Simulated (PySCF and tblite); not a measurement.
Results of a calculation; reference values are marked as such.
2 regioisomers of C5H9FOS:

```csv
isomer,SMILES
A,[O:1]=[S@:2]1[CH2:3][CH2:4][CH2:5][C@@H:6]1[CH2:7][F:8]
B,[O:1]=[S@:2]1[CH2:3][CH2:4][C@H:5]([CH2:6][F:7])[CH2:8]1
```

Protocol: conformer search, at most 5 conformers an isomer, GFN2-xTB geometries, energies PBE0/pcSseg-1 (D3(BJ) added where defined), GIAO shieldings PBE0/pcSseg-1, weights at 298.15 K with GFN2-xTB thermal terms. Programs: PySCF with density fitting and tblite.

Q: What shifts does each isomer give (ppm; of two unlike H on one atom, a is the less shielded)?

A: 
A: ¹H (against TMS): 5.43 (H7a, 1H), 4.86 (H7b, 1H), 2.85 (H4a, 1H), 2.76 (H3a, 1H), 2.46 (H6, 1H), 2.36 (H5a, 1H), 2.34 (H4b, 1H), 2.17 (H3b, 1H), 1.73 (H5b, 1H). ¹³C (against TMS): 84.8 (C7), 83.4 (C6), 61.6 (C3), 32.8 (C5), 32.2 (C4). ¹⁹F (against CFCl3): -254.6 (F8).

B: ¹H (against TMS): 4.97 (H6a, 1H), 4.83 (H6b, 1H), 3.55 (H3a, 1H), 2.86 (H5, 1H), 2.55 (H8a, 1H), 2.37 (H3b, 1H), 2.28 (H8b, 1H), 2.27 (H4a, 1H), 1.72 (H4b, 1H). ¹³C (against TMS): 86.2 (C6), 64.9 (C3), 61.9 (C8), 45.8 (C5), 32.9 (C4). ¹⁹F (against CFCl3): -262.7 (F7).

Unscaled ¹⁹F shifts at such levels can be off by tens of ppm; differences between conformers or isomers are more reliable. Shifts are unscaled: against experiment ¹³C can be off by 15 ppm or more and ¹H by 0.8 ppm. The cap on conformers cut off some of the population, so the set may be incomplete.

Time and hardware: the calculation behind this (17 atoms in its input) needed 10 min on one thread of Arm Neoverse V1, with a peak memory of 1 GiB. The host was shared with other jobs.
